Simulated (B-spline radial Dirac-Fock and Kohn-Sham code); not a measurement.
## The L3-M45M45 Auger spectrum of U⁺

System: uranium as U⁺, configuration [Rn] 5f3 7s2.

The run's input, task.json:

```json
{"items": [{
  "Z": 92,
  "q": 1,
  "cfg": [[1, 0, 2], [2, 0, 2], [2, 1, 6], [3, 0, 2], [3, 1, 6], [3, 2, 10], [4, 0, 2], [4, 1, 6], [4, 2, 10], [4, 3, 14], [5, 0, 2], [5, 1, 6], [5, 2, 10], [5, 3, 3], [6, 0, 2], [6, 1, 6], [7, 0, 2]],
  "A": 238,
  "rrms": 5.8571,
  "do": ["binding", "quiet", "double"]
}]}
```

Run with: `python xray_run.py task.json out`

Calculated with a radial finite-basis atomic code, using Dirac-Fock ΔSCF + Breit + QED. The two-hole levels come from diagonalising the Coulomb interaction among the jj configurations; intensities are independent-particle Coulomb rates. Kinetic energies are from the vacuum level. Electron correlation is not included. Open outer shells are spectators and are not coupled to the holes.

```
kinetic energy (eV)  J  leading jj holes (weight)  leading LS term (weight)  intensity (%)
             9564.8  0                M4M4 (1.00)                ³P0 (0.55)            0.5
             9595.2  2                M4M4 (1.00)                ³F2 (0.64)            2.7
             9760.0  4                M4M5 (1.00)                ¹G4 (0.84)           47.3
             9761.2  1                M4M5 (1.00)                ³P1 (1.00)            0.5
             9766.9  2                M4M5 (1.00)                ³P2 (0.51)            6.1
             9779.4  3                M4M5 (1.00)                ³F3 (1.00)            8.0
             9916.2  0                M5M5 (1.00)                ¹S0 (0.55)            1.5
             9942.1  2                M5M5 (1.00)                ¹D2 (0.49)            7.9
             9952.9  4                M5M5 (1.00)                ³F4 (0.84)           25.6
```

The strongest line, by its leading LS label ¹G4, lies at 9760.0 eV. The mean weight of the leading component is 1.00 in jj and 0.71 in LS coupling, so jj labels describe these levels better.
